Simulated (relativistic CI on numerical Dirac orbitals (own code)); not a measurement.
## Radial parameters of Mt105+

Computed by Dirac-Coulomb-Breit CI, orbitals from a KLI potential per configuration, QED by a radiative potential, unscaled Slater integrals (own radial code, finite nucleus).

Slater integrals F^k, G^k are unscaled and averaged over j, outside the closed core 1s2; ζ comes from projecting the Hamiltonian with its Breit term on Σ l·s of the shell.

- 2s 2p: G^1(2s,2p) = 2.5627e+06, ζ(2p) = 5.3522e+07 cm⁻¹; <r>(2s) = 0.0411, <r^2>(2s) = 0.002073, <r>(2p) = 0.03987, <r^2>(2p) = 0.001999 (bohr units).
- 2p2: F^2(2p,2p) = 2.23e+06, ζ(2p) = 5.3525e+07 cm⁻¹; <r>(2p) = 0.03989, <r^2>(2p) = 0.002002 (bohr units).
- 2p 3s: ζ(2p) = 5.3935e+07, G^1(2p,3s) = 278690 cm⁻¹; <r>(2p) = 0.0398, <r^2>(2p) = 0.001994, <r>(3s) = 0.1007, <r^2>(3s) = 0.01176 (bohr units).

Averages of the first 10 configurations, taken without configuration mixing, which lowers the lowest level and can move excited configurations by several eV; other configurations of the list can lie among them:

| Configuration | Parity | States | Average energy above the lowest level (eV) |
| --- | --- | --- | --- |
| 2s2 | even | 1 | 16.5 |
| 2s 2p | odd | 12 | 6973.3 |
| 2p2 | even | 15 | 14041.8 |
| 2p 3s | odd | 12 | 36303.1 |
| 2p 3p | even | 36 | 38374.8 |
| 2s 3s | even | 4 | 29271.5 |
| 2s 3p | odd | 12 | 31357.8 |
| 2s 3d | even | 20 | 32768.6 |
| 2s 4s | even | 4 | 38985.8 |
| 2s 4p | odd | 12 | 39843.3 |

Run time: the calculation behind this took 0.68 s of wall time on one thread (processor not recorded).
